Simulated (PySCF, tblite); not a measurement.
Isomers of C7H15PS. Level: GFN2-xTB in tblite, geometry and Hessian alike; calculated harmonic values, unscaled, isolated species. This tight-binding method is rough: wavenumbers can miss measured ones by several per cent, in bad cases by 10 to 20. Modes of hydrogen on phosphorus can be 10 to 20 % off. One conformer each.

Electronic energies: PBE0/pcSseg-1 single points on the GFN2-xTB geometries (PySCF, gas phase).

```
                        SMILES  electronic energy, lowest = 0 (kcal/mol)
                   CCCP1CCSCC1                                      26.0
CC[C@@H]1[C@H](C(C)C)[P@@H]1=S                                      36.3
                  C=CCP(CC)CSC                                      49.6
          CC[P@@](C)(=S)C1CCC1                                      19.7
          C/C=C\[P@](C)(=S)CCC                                      20.6
              CP(C)(=S)C1CCCC1                                       0.0
  CC[P@@]1(=S)C[C@H](C)[C@H]1C                                      13.5
                CP1(=S)CCCCCC1                                       1.8
         CC(C)C[P@@H](=S)C1CC1                                      31.2
```

Question: How do GFN2-xTB zero-point energies change the relative energies?

Answer: 
```tsv
SMILES	ZPE (kcal/mol)	of it from modes above 1550 cm⁻¹	electronic (kcal/mol)	with ZPE, lowest = 0 (kcal/mol)	lowest mode (cm⁻¹)	rings
CP(C)(=S)C1CCCC1	128.5	64.1	0.0	0.0	28	1
CP1(=S)CCCCCC1	129.6	63.7	1.8	3.0	90	1
CC[P@@]1(=S)C[C@H](C)[C@H]1C	128.3	64.3	13.5	13.4	56	1
CC[P@@](C)(=S)C1CCC1	127.8	64.2	19.7	19.1	46	1
C/C=C\[P@](C)(=S)CCC	126.3	66.7	20.6	18.5	48	0
CCCP1CCSCC1	128.5	63.7	26.0	26.0	54	1
CC(C)C[P@@H](=S)C1CC1	127.3	63.6	31.2	30.1	47	1
CC[C@@H]1[C@H](C(C)C)[P@@H]1=S	127.5	63.4	36.3	35.3	52	1
C=CCP(CC)CSC	125.2	66.9	49.6	46.3	30	0
```

The zero-point energies span 4.4 kcal/mol, from `C=CCP(CC)CSC` to `CP1(=S)CCCCCC1`. The lowest isomer stays, but the order above it changes.

Question: And how do the electronic energies of GFN2-xTB itself compare?

Answer: `CP(C)(=S)C1CCCC1` 0.0; `CP1(=S)CCCCCC1` 3.3; `CC[P@@]1(=S)C[C@H](C)[C@H]1C` 12.9; `CC[P@@](C)(=S)C1CCC1` 17.0; `C/C=C\[P@](C)(=S)CCC` 26.9; `CCCP1CCSCC1` 30.5; `CC(C)C[P@@H](=S)C1CC1` 22.0; `CC[C@@H]1[C@H](C(C)C)[P@@H]1=S` 32.5; `C=CCP(CC)CSC` 60.7 kcal/mol, lowest = 0. Against the energies above, taken from the same isomer `CP(C)(=S)C1CCCC1`, the largest difference is 11.1 kcal/mol.

Question: What do entropy and thermal enthalpy add at 298.15 K and 1 bar (rigid rotor, harmonic oscillator, one conformer each)?

Answer: 
| SMILES | point group | symmetry number | S (cal/(mol K)) | H − H(0) (kcal/mol) | ZPE + H − H(0) − TS (kcal/mol) |
| --- | --- | --- | --- | --- | --- |
| CP(C)(=S)C1CCCC1 | C1 | 1 | 107.4 | 7.93 | 104.4 |
| CP1(=S)CCCCCC1 | C1 | 1 | 100.5 | 7.39 | 107.0 |
| CC[P@@]1(=S)C[C@H](C)[C@H]1C | C1 | 1 | 107.7 | 8.19 | 104.4 |
| CC[P@@](C)(=S)C1CCC1 | C1 | 1 | 110.2 | 8.27 | 103.2 |
| C/C=C\[P@](C)(=S)CCC | C1 | 1 | 114.3 | 8.89 | 101.2 |
| CCCP1CCSCC1 | C1 | 1 | 104.8 | 7.68 | 105.0 |
| CC(C)C[P@@H](=S)C1CC1 | C1 | 1 | 108.6 | 8.06 | 103.0 |
| CC[C@@H]1[C@H](C(C)C)[P@@H]1=S | C1 | 1 | 109.1 | 8.23 | 103.2 |
| C=CCP(CC)CSC | C1 | 1 | 118.2 | 9.07 | 99.0 |

Wall times with 24 atoms in the input, where recorded: PBE0/pcSseg-1 NMR shielding in PySCF (9 runs), 52 s to 3.5 min each. They ran on one thread of various AMD EPYC and Arm Neoverse processors (where recorded). The times give a sense of scale. Some hosts were shared with other jobs.
